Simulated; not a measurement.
Kinetic energies: the exact non-interacting value of the Kohn-Sham orbitals and orbital-free approximations, as 100 (|E| - |E exact|)/|E exact|, negative where the magnitude is too small. Species: B2+ [He] 2s1; Xe3+ [Kr] 4d10 5s2 5p3. All-electron calculation, non-relativistic Kohn-Sham, PBE, spin-polarised, spherical densities, point nucleus. Program: a radial shooting solver on a logarithmic mesh with Libxc functionals. Every spin shell is full or empty, so the densities are truly spherical. Functionals are evaluated on that one density, not self-consistently.

functional           B2+     Xe3+
exact (hartree)  23.3362  7229.39
Thomas-Fermi       -9.97    -5.19
TF + vW/9          +0.59    -0.68
LC94               +0.39    +0.05
APBEK              +0.35    +0.10
Perdew 92          +0.61    -0.68
Thakkar            +0.62    -0.61
Pearson            -3.94    -0.91
LKT               +56.23   +18.63
PG1               +48.86   +14.62

Of two timed runs behind this, the shorter took 0.12 s of wall time and the longer 0.31 s, on one thread (processor not recorded).
